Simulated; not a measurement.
Species: Fl I. Configuration: [Rn] 5f14 6d10 7s2 7p2 (a chosen configuration; the ground configuration is not known).

Method: non-relativistic Kohn-Sham, r2SCAN, spin-polarised, spherical densities, point nucleus; open shells are filled with parallel spins first (spin-orbit coupling, left out, can overturn this in heavy ions); meta-GGA in the generalised Kohn-Sham scheme; relativity is left out, which matters for an element this heavy; computed with a radial shooting solver on a logarithmic mesh with Libxc functionals.

Energy parts (hartree):
| part | energy |
|---|---|
| total | -42697.4760 |
| kinetic | 42690.6769 |
| electron-nucleus | -101139.9568 |
| Hartree | 16369.7228 |
| exchange-correlation | -617.9188 |

Orbitals (lengths in bohr, moments of r in powers of bohr; r(90%) holds 90 % of the orbital's charge):
orbital,occ.,eigenvalue (hartree),<r>,<1/r>,r(90%)
1s up,1,-5766.867,0.01325,113.4,0.0235
1s down,1,-5766.866,0.01325,113.4,0.0235
2s down,1,-1046.688,0.05501,27.15,0.0841
2s up,1,-1046.687,0.05501,27.15,0.0841
2p up,3,-1019.415,0.04629,27.19,0.0745
2p down,3,-1019.414,0.04629,27.19,0.0745
3s up,1,-284.5144,0.1347,10.90,0.196
3s down,1,-284.5144,0.1347,10.90,0.196
3p up,3,-270.5712,0.1272,10.87,0.189
3p down,3,-270.5709,0.1272,10.87,0.189
3d up,5,-244.5228,0.1093,10.84,0.168
3d down,5,-244.5225,0.1093,10.84,0.168
4s up,1,-81.57273,0.2769,5.159,0.392
4s down,1,-81.57244,0.2769,5.159,0.392
4p up,3,-74.64372,0.2737,5.090,0.392
4p down,3,-74.64335,0.2737,5.090,0.392
4d up,5,-61.62469,0.2647,4.963,0.387
4d down,5,-61.62432,0.2647,4.963,0.387
4f up,7,-43.31242,0.2431,4.788,0.367
4f down,7,-43.31207,0.2431,4.788,0.367
5s up,1,-20.67306,0.5389,2.554,0.754
5s down,1,-20.67221,0.5389,2.554,0.754
5p up,3,-17.58425,0.5505,2.473,0.775
5p down,3,-17.58335,0.5505,2.473,0.775
5d up,5,-11.95469,0.5778,2.304,0.828
5d down,5,-11.95369,0.5778,2.304,0.828
5f up,7,-4.69760,0.6463,1.991,0.962
5f down,7,-4.69625,0.6462,1.991,0.962
6s up,1,-3.62038,1.115,1.173,1.56
6s down,1,-3.61827,1.115,1.172,1.57
6p up,3,-2.56170,1.199,1.083,1.70
6p down,3,-2.56015,1.199,1.083,1.70
6d up,5,-0.86461,1.490,0.8651,2.20
6d down,5,-0.86034,1.480,0.8690,2.17
7s up,1,-0.34352,2.947,0.4223,4.30
7s down,1,-0.28997,2.880,0.4347,4.20
7p up,2,-0.15409,3.621,0.3406,5.36
7p down,0,-0.08950,3.465,0.3559,5.08

The highest occupied level is 7p up at -4.193 eV. The density falls to 0.001 e/bohr^3 at r = 5.11 bohr.

Time and hardware: the calculation behind this took 0.22 s of wall time on one thread (processor not recorded).
